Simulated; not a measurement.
Reactions of CH4FNOZn (`[NH2][Zn][O]CF`).

Calculated with an electronic-structure code (gas phase, PBE0-D4/def2-TZVP geometries, no zero-point term in ΔE). CBS: MP2 limit from def2 TZ/QZ plus the TZ coupled-cluster correction, frozen cores. This one scheme is used for every species, atoms too. Functionals use def2-TZVPP. No spin–orbit coupling; open shells (•) take unrestricted orbitals. Spin–orbit coupling would lower the free atoms: a little for C, F, O. Bonds to Br, Zn are less sure, by a few kJ/mol each and by 10 to 20 or more in all where they break to atoms, as the def2 sets lack core-valence functions. Scalar relativity is left out up to krypton. One conformer a species, not always the lowest.

| reaction | CCSD(T)/CBS(def2) (eV) |
| --- | --- |
| `[NH2][Zn][O]CF` + `CCCC` → `[CH3][Zn][NH2]` + `CCCOCF` | 1.02 |
| `[NH2][Zn][O]CF` + H₂O → `[NH2][Zn][OH]` + `OCF` | 0.18 |
| `[NH2][Zn][O]CF` + CH₄ → `[CH3][Zn][NH2]` + `OCF` | 0.75 |
| `[NH2][Zn][O]CF` + NH₃ → `[NH2][Zn][NH2]` + `OCF` | ? |
| `[NH2][Zn][O]CF` + `[F][AlH2]` → `[NH2][Zn][AlH][F]` + `OCF` | 0.18 |
| `[NH2][Zn][O]CF` + `BCCCl` → `[BH2][Zn][NH2]` + `FCOCCCl` | 1.54 |
| `[NH2][Zn][O]CF` + HBr → `[NH2][Zn][Br]` + `OCF` | -1.02 |
| `[NH2][Zn][O]CF` → C• + F• + 4 H• + N• + O• + Zn (atom) | 31.39 |
| `[NH2][Zn][O]CF` + H₂ → `FC[O][ZnH]` + NH₃ | ? |
| `[NH2][Zn][O]CF` + `[SiH3][SiH3]` → `FC[SiH2][SiH3]` + `[NH2][Zn][OH]` | ? |

Task: Fill in the missing values. (Best estimate.)

Result: Computed: `[NH2][Zn][O]CF` + NH₃ → `[NH2][Zn][NH2]` + `OCF`: +0.42 eV; `[NH2][Zn][O]CF` + H₂ → `FC[O][ZnH]` + NH₃: -0.12 eV; `[NH2][Zn][O]CF` + `[SiH3][SiH3]` → `FC[SiH2][SiH3]` + `[NH2][Zn][OH]`: -0.08 eV.

Largest T1 diagnostic: 0.017, for Zn (atom).

Wall-clock times of runs on species here (2 to 15 atoms): PBE0-D4/def2-TZVPP single point (21 runs), 0.05 to 5.5 s each on 2 to 4 threads, plus one NVIDIA H100 GPU for one of the runs; PBE0-D4/def2-TZVP vibrational analysis (18 runs), 0.15 s to 3.1 min each on 2 to 4 threads, plus one NVIDIA H100 GPU for one of the runs. They ran on various AMD EPYC and Arm Neoverse processors (where recorded). Some hosts and some GPUs were shared, and the program was a development build.
